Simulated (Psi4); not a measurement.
CH₆AlO₄Si, charge +1, singlet, geometry from GFN2-xTB (such geometries of metal compounds can be far from the true shape); Psi4 1.11 with MP2/STO-3G.

This input is right and runs as meant.

Here is a job for Psi4.
```
memory 2 GB

molecule {
1 1
Al   -1.47581541    1.10659658    0.80925124
C    -2.91231060    2.18371006    1.59694156
H    -3.31907799    1.66505913    2.47216402
H    -3.70659780    2.32977006    0.85650440
H    -2.51289459    3.15738599    1.90172817
O    -0.29509848    0.22127088    0.16181483
Si    0.98467813   -0.73833181   -0.53994015
O     0.88768608   -2.14034783    0.22000809
O     2.31536408    0.08657114   -0.22152568
O     0.61665738   -0.81031815   -2.09298762
H     0.39274116   -2.88759398   -0.10920994
H     2.86417243   -0.06934967    0.54413083
H     0.95875446   -0.20405048   -2.74654778
}

set {
  basis sto-3g
}

energy('mp2')
print_variables()
```

It converges to -861.15429 Eh.

Edit:
```diff
-memory 2 GB
+memory 2 MB
```

**Question.** What does the program do after this edit?

**Answer.** The memory is far too small. The program stops before any SCF cycle: `psi4.driver.p4util.exceptions.ValidationError: set_memory(): Requested 1.91 MiB (2.0 MB); minimum 250 MiB (263 MB). Please, sir, I want some more.`.

Edit:
```diff
   basis sto-3g
+  basis_set df
 }
```

**Question.** What does the program do after this edit?

**Answer.** An option was typed that Psi4 doesn't have. The program stops before any SCF cycle: `Fatal Error: BASIS_SET is not a valid option.`.

Edit:
```diff
-energy('mp2')
+energy('mpp2')
 print_variables()
```

**Question.** What happens when this is run?

**Answer.** The method is misspelt. The program stops before any SCF cycle: `psi4.driver.p4util.exceptions.MissingMethodError: Method=mpp2 is not available for any derivative level. Did you mean? ep2 mp2 omp2 mp3 mp4 mp5 mp6 mp7 mp8 mp9 mp10 mp11 mp12 mp13 mp14 mp15 mp16 mp17 mp18 mp19 mp20 mp21 mp22 mp23 mp24 mp25 mp26 mp27 mp28 mp29 `.

Edit:
```diff
-H    -3.70659780    2.32977006    0.85650440
+Hh    -3.70659780    2.32977006    0.85650440
```

**Question.** What happens when this is run?

**Answer.** The element symbol of atom 4 was typed as Hh. The program stops before any SCF cycle: `qcelemental.exceptions.NotAnElementError: Hh`.
